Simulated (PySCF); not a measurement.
Telling isomers of CH12O2Si4 apart by NMR

All values are calculated (PySCF): PBE0/pcSseg-1 with gauge-including orbitals, structure optimised with GFN2-xTB. Non-relativistic Hamiltonian, no solvent, rapidly exchanging positions averaged, a single conformation.

δ = σ(ref) − σ, references computed at the same level: TMS for ¹H (31.72 ppm), ¹³C (186.93 ppm). Where no couplings were computed, multiplicities follow the n + 1 count of equivalent neighbours, and m marks all less simple cases (inequivalent or close neighbours, rings, F or P nearby). Shifts are as computed. Against solution values, carbons near 30 ppm lie about +3 ppm off and those near 130 ppm about +5 ppm. Of 1309 compounds with measured shifts, 239 miss one by over three times the rms of a fit or turn the order of signals round; such compounds aren't used in these exercises. OH and NH positions are gas-phase values without hydrogen bonding to other molecules.

(1) Tabulate the signals of `CO[Si@](O)([SiH3])[SiH2][SiH3]`, `C[SiH2][Si@@](O)([SiH3])O[SiH3]` and their relative energies.

(2) What is the quickest way to tell CO[Si@](O)([SiH3])[SiH2][SiH3] from C[SiH2][Si@@](O)([SiH3])O[SiH3]?

Answers

(1) 
```json
{"SMILES": "CO[Si@](O)([SiH3])[SiH2][SiH3]", "carbon types": "1×CH3", "δC": "52.8", "δH": "3.86 (s, 3H), 3.51 (m, 3H), 3.51 (s, 3H), 3.19 (m, 1H), 3.12 (m, 1H), 2.01 (br s, 1H)", "E rel. (kcal/mol)": "35.2"}
{"SMILES": "C[SiH2][Si@@](O)([SiH3])O[SiH3]", "carbon types": "1×CH3", "δC": "-10.8", "δH": "5.13 (s, 3H), 3.96 (m, 1H), 3.84 (m, 1H), 3.38 (s, 3H), 2.04 (br s, 1H), 0.11 (m, 3H)", "E rel. (kcal/mol)": "0.0"}
```

Energies are electronic energies at PBE0/pcSseg-1 on these geometries, without zero-point or thermal terms, each for the one conformer computed, which needn't be the lowest.

(2) Both give the same number of carbon signals, with the same numbers of each carbon type, so the positions decide. The first has a methyl carbon bonded to O (CH3) at 52.8 ppm, the second a methyl carbon bonded to Si (CH3) at -10.8 ppm. In the proton spectra the most deshielded non-exchanging signals are 3.86 (s, 3H) and 5.13 (s, 3H).

Of two timed runs behind this (PBE0/pcSseg-1 NMR shielding; inputs of 19 atoms), the shorter took 29 s of wall time and the longer 41 s, on one thread of Arm Neoverse V2 or Intel Xeon 6975P-C. The hosts were shared, so the times are rough.
